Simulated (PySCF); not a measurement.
Mean harmonic wavenumber (cm⁻¹) of eight silicon and germanium compounds: PBE-D3(BJ) beside ωB97X-D3(BJ), computed with PySCF for isolated molecules in the bases named; differences from unrounded values. The eight are the first of their class met in an unordered collection, after screening for sound electronic states; none was chosen by its value. Each level has its own optimised geometry.

| molecule | basis | ωB97X-D3(BJ) | PBE-D3(BJ) | difference |
|---|---|---|---|---|
| C₃H₈FNSi, SMILES C/C=N/[C@H](F)[SiH3] | def2-SVP | 1284 | (withheld) | (withheld) |
| C3H6N2Si, SMILES C(/C=N/[SiH3])C#N | def2-SVP | 1225 | 1167 | -59 |
| BClH5NO2Si, SMILES OB(O)N[SiH2]Cl | def2-SVP | 1149 | (withheld) | (withheld) |
| Si(F)(Cl)(Br)(NH2) (BrClFH₂NSi), SMILES N[Si](F)(Cl)Br | def2-SVP | 948 | (withheld) | (withheld) |
| As2H6Si, SMILES [AsH2][SiH2][AsH2] | def2-SVP | 1050 | 988 | -62 |
| 1,2,2-trisilylethylsilane (C₂H₁₄Si₄), SMILES [SiH3]C([SiH3])C([SiH3])[SiH3] | def2-SVP | 1117 | 1063 | -54 |
| C4H5FSi, SMILES C#C/C=C\[SiH2]F | def2-SVP | 1187 | 1130 | -57 |
| CH7FOSi2, SMILES [SiH2](O[SiH2]C)F | def2-SVP | 1175 | 1126 | -49 |

Q: What belongs in the gaps? (An estimate is asked for; the answer gives what the named calculation found.)

A: 
- C₃H₈FNSi, SMILES C/C=N/[C@H](F)[SiH3], PBE-D3(BJ): 1225
- C₃H₈FNSi, SMILES C/C=N/[C@H](F)[SiH3], difference: -59
- Si(F)(Cl)(Br)(NH2) (BrClFH₂NSi), SMILES N[Si](F)(Cl)Br, PBE-D3(BJ): 910
- Si(F)(Cl)(Br)(NH2) (BrClFH₂NSi), SMILES N[Si](F)(Cl)Br, difference: -38
- BClH5NO2Si, SMILES OB(O)N[SiH2]Cl, PBE-D3(BJ): 1099
- BClH5NO2Si, SMILES OB(O)N[SiH2]Cl, difference: -50

PBE-D3(BJ) lies below ωB97X-D3(BJ) in 8 and above it in 0 of the eight; the mean signed difference is -54 and the largest -62 cm⁻¹.
